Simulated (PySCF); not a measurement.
Isomers of C3H4O. All species are isolated molecules in the gas phase. One relaxed conformer stands for each flexible species; it need not be the lowest. Strings in code marks are SMILES.

Method: PySCF with B3LYP-D3(BJ)/def2-TZVP. All candidates: neutral, multiplicity 1. B3LYP has the VWN-RPA correlation part, as in Gaussian. 

- HOMO = -6.78 eV
- dipole moment = 2.94 D
- HOMO–LUMO gap = 5.57 eV

Q: Name which member has these values.
A. `O=C1CC1`
B. `CC1=CO1`
C. `C=C1CO1`
D. `C#COC`

A: A, `O=C1CC1`. The others give `CC1=CO1`: -5.48 eV, 2.69 D, 5.39 eV; `C#COC`: -6.80 eV, 2.02 D, 7.64 eV; `C=C1CO1`: -6.81 eV, 1.74 D, 7.25 eV
